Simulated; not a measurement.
Consider the redistribution: `[O]=[Mo]([F])([F])([F])[Cl]` + `[F][SnH]([Cl])[O]C(F)(F)F` → `[O]=[Mo]([F])([F])([Cl])[Cl]` + `[F][SnH]([F])[O]C(F)(F)F`.

Gas-phase electronic energies from the program, PBE0-D4/def2-TZVP geometries. CBS: MP2 limit from def2 TZ/QZ plus the TZ coupled-cluster correction, frozen cores. DFT in def2-TZVPP. Elements past krypton have def2 core potentials. For Mo, Sn outer-core shells are correlated without core-valence functions, which leaves a few kJ/mol of doubt a bond. Each species was taken in one conformer, which may not be the lowest.

| species | PBE0-D4 energy (Eh) |
| --- | --- |
| `[O]=[Mo]([F])([F])([F])[Cl]` | -903.04336 |
| `[F][SnH]([Cl])[O]C(F)(F)F` | -1187.52291 |
| `[O]=[Mo]([F])([F])([Cl])[Cl]` | -1263.31080 |
| `[F][SnH]([F])[O]C(F)(F)F` | -827.23572 |

Problem. Work out ΔE.

Solution. ΔE = (-1263.31080) + (-827.23572) − (-903.04336) − (-1187.52291) = 0.01975 Eh = +12.4 kcal/mol. CCSD(T)/CBS gives +10.3 kcal/mol.

Largest T1 diagnostic among the species: 0.024, so the coupled-cluster value is less sure than usual.

In def2-TZVPP, CCSD(T) changes the Hartree–Fock value by −3.6 kcal/mol (the triples alone add −1.1 kcal/mol) and MP2 changes it by −6.7 kcal/mol.

Wall times of runs on species here: CCSD(T)/def2-TZVPP single point (4 runs), 10 s to 6.2 min each. They ran on 2 to 4 threads of AMD EPYC 7R13 or Arm Neoverse V1 (where recorded), plus one NVIDIA H100 GPU for 2 of the runs. Some shared hosts and GPUs; development build.
